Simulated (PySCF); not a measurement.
Species: C3H7BrSi.
Numbering: `[Br:1][SiH:2]1[CH2:3][CH2:4][CH2:5]1` (hydrogens: H6 on Si2; H7, H8 on C3; H9, H10 on C4; H11, H12 on C5)

Structure used (PBE0-D3(BJ)/def2-SVP), in Å, numbered top down from 1:
```
atom  x, y, z in Å
Br1    2.6807    0.5390   -1.0075
Si2    0.7746    0.2068    0.1047
C3    -0.7805    1.0928   -0.4807
C4    -1.5024   -0.2662   -0.2593
C5    -0.3121   -1.2640   -0.3483
H6     1.0900    0.3423    1.5566
H7    -1.1841    1.9679    0.0464
H8    -0.7012    1.3311   -1.5534
H9    -2.3167   -0.4685   -0.9738
H10   -1.9472   -0.2984    0.7484
H11   -0.1320   -1.5829   -1.3869
H12   -0.3614   -2.1557    0.2915
```

Computed with PySCF 2.14.0, PBE0-D3(BJ)/def2-SVP geometry optimisation, gas phase.

Masses are those of the commonest isotopes; rigid-rotor values at the optimised geometry. The values belong to one conformer with, in the numbering `[Br:1][SiH:2]1[CH2:3][CH2:4][CH2:5]1`, Br1–Si2–C3–C4 136°, Si2–C3–C4–C5 -23°, C3–C4–C5–Si2 23°, Br1–Si2–C5–C4 -136°.

(1) What are A, B and C (MHz)?

(2) What kind of rotor is it?

(3) Is it planar, by Δ = Ic − Ia − Ib?

(4) Where do the levels up to J = 2 lie, in K?

(5) Which lines would a microwave search look for?

(6) Estimate the classical rotational partition function at 10 K, 100 K and 298.15 K.

Results:

(1) Ia = 69.53, Ib = 425.00, Ic = 451.75 u·Å²; 505379 MHz·u·Å²/I gives A = 7268, B = 1189, C = 1119 MHz.

(2) A near-prolate asymmetric top. Ray's parameter κ = (2B − A − C)/(A − C) = -0.977; −1 is the prolate and +1 the oblate limit.

(3) Not planar: Δ = Ic − Ia − Ib = -42.78 u·Å². For a rigid frame Δ = −2 Σ m c², so Σ m c² = 21.39 u·Å² lies off the ab plane: 9.25 from hydrogen and 12.14 from heavier atoms. The atom farthest from that plane is 2.07 Å away.

(4) Above 0(0,0), as E/k:
J = 1: 1(0,1) 0.111, 1(1,1) 0.402, 1(1,0) 0.406
J = 2: 2(0,2) 0.332, 2(1,2) 0.621, 2(1,1) 0.631, 2(2,1) 1.506, 2(2,0) 1.506
Those of J = 1 are B + C, A + C and A + B.

(5) The dipole components are |μa| = 1.90 D, |μb| = 0.00 D, |μc| = 0.03 D; the mirror of this Cs structure is the ac plane, so μb vanishes by symmetry and there are no b-type lines. Intensities carry the squares of the components, which stand as 1.00 : 0.00 (a : c). Some lines, for components of 0.1 D or more:

```tsv
type	branch	J(Ka,Kc)	MHz	lower level (cm⁻¹)
a	Q	3(1,2) ← 3(1,3)	423	0.659
a	Q	4(1,3) ← 4(1,4)	704	0.962
a	Q	5(1,4) ← 5(1,5)	1056	1.341
a	R	1(0,1) ← 0(0,0)	2308	0.000
a	R	2(1,2) ← 1(1,1)	4545	0.280
a	R	2(0,2) ← 1(0,1)	4615	0.077
a	R	2(1,1) ← 1(1,0)	4686	0.282
a	R	3(1,3) ← 2(1,2)	6818	0.431
a	R	3(0,3) ← 2(0,2)	6921	0.231
a	R	3(2,2) ← 2(2,1)	6924	1.047
a	R	3(2,1) ← 2(2,0)	6926	1.047
a	R	3(1,2) ← 2(1,1)	7029	0.438
a	R	4(1,4) ← 3(1,3)	9089	0.659
a	R	4(0,4) ← 3(0,3)	9225	0.462
a	R	4(2,3) ← 3(2,2)	9231	1.278
a	R	4(3,2) ← 3(3,1)	9233	2.297
a	R	4(3,1) ← 3(3,0)	9233	2.297
a	R	4(2,2) ← 3(2,1)	9237	1.278
a	R	4(1,3) ← 3(1,2)	9371	0.673
a	R	5(1,5) ← 4(1,4)	11361	0.962
a	R	5(0,5) ← 4(0,4)	11527	0.770
a	R	5(2,4) ← 4(2,3)	11538	1.586
a	R	5(4,2) ← 4(4,1)	11541	4.033
a	R	5(4,1) ← 4(4,0)	11541	4.033
a	R	5(3,3) ← 4(3,2)	11541	2.605
a	R	5(3,2) ← 4(3,1)	11541	2.605
a	R	5(2,3) ← 4(2,2)	11550	1.586
a	R	5(1,4) ← 4(1,3)	11713	0.985
```

(6) Point group Cs, symmetry number σ = 1; q = (√π/σ)·√((kT/h)³/(ABC)), k/h = 20836.6 MHz/K: 1710 at 10 K, 54200 at 100 K, 279000 at 298.15 K.

Whether it is a minimum is left open (no frequencies). Zero-point vibration and centrifugal distortion are left out. Quadrupole hyperfine structure (79Br) is left out.

Time: 92 s; peak memory 0.54 GiB. Hardware: one thread, Intel Xeon Platinum 8488C (x86_64), no GPU, shared host with 96 logical CPUs at a one-minute load of 53. These figures are those of the optimisation.
